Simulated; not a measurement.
Basis sets compared for Tb(fmdH)3 (C₃H₉N₆Tb). Total charge 0; septet. Geometry r2SCAN-D4/def2-SVP. The program on 4 threads of Arm Neoverse V2 on a shared host; times are rough, and most runs start from earlier orbitals.

```xyz
19

Tb    0.005   -0.006   -0.002
N    -0.724   -0.013    2.254
C    -0.529   -1.320    2.365
N    -0.054   -1.977    1.315
H    -1.097    0.427    3.088
H    -0.762   -1.852    3.313
H     0.072   -2.971    1.469
N     0.837    2.203   -0.214
C     2.095    1.789   -0.142
N     2.323    0.489   -0.009
H     0.733    3.207   -0.308
H     2.937    2.513   -0.191
H     3.306    0.242    0.037
N    -2.056    0.157   -1.161
C    -1.566   -0.469   -2.222
N    -0.305   -0.878   -2.184
H    -3.022    0.451   -1.258
H    -2.195   -0.643   -3.122
H     0.005   -1.349   -3.027
```

In the def2 sets Tb takes a core potential; there is no spin–orbit coupling. With an open 4f shell the SCF may have ended on a state above the lowest. No other spin state of charge 0 was run.

```
           level  functions  energy (Eh)  HOMO (eV)  LUMO (eV)  wall time
 PBE-D4/def2-SVP        248   -1271.2192      -3.77      -2.86       46 s
PBE0-D4/def2-SVP        248   -1271.0939      -5.96       0.54       59 s
```

Task: Estimate the rows for PBE-D4/def2-TZVP, PBE0-D4/def2-TZVP.

Result: 
| level | functions | energy (Eh) | HOMO (eV) | LUMO (eV) | wall time |
| --- | --- | --- | --- | --- | --- |
| PBE-D4/def2-TZVP | 425 | -1271.7510 | -4.06 | -3.12 | 73 s |
| PBE0-D4/def2-TZVP | 425 | -1271.6148 | -6.19 | 0.26 | 2.3 min |
